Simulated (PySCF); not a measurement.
These are B3LYP-D3(BJ)/def2-TZVP // PBE0-D4/def2-SVP run with PySCF values and carry that method's errors. Isolated molecules, 0 K electronic values unless said otherwise. One relaxed conformer stands for a flexible species; it need not be the lowest. B3LYP has the VWN-RPA correlation part, as in Gaussian. Excitations are Tamm–Dancoff values on a coarser integration grid. The basis has no diffuse functions, so Rydberg states are missing or too high.

Reference species (SMILES): `C[O][In]([O]C)[N](C)C` (neutral, multiplicity 1).

```yaml
S1–T1 gap (TDA): 0.38 eV
T1 excitation (TDA): 2.80 eV
```

Changed species: `[O](C)[In]([N](C)C)[N](C)C` (2 of 3 OCH3 replaced by N(CH3)2; the reference has 1 of 3 OCH3 replaced by N(CH3)2).

Q: Give the shifts of the S1–T1 gap (TDA) and T1 excitation (TDA).

A: the S1–T1 gap (TDA) hardly moves; the T1 excitation (TDA) rises by 0.04 eV, to 2.84 eV.
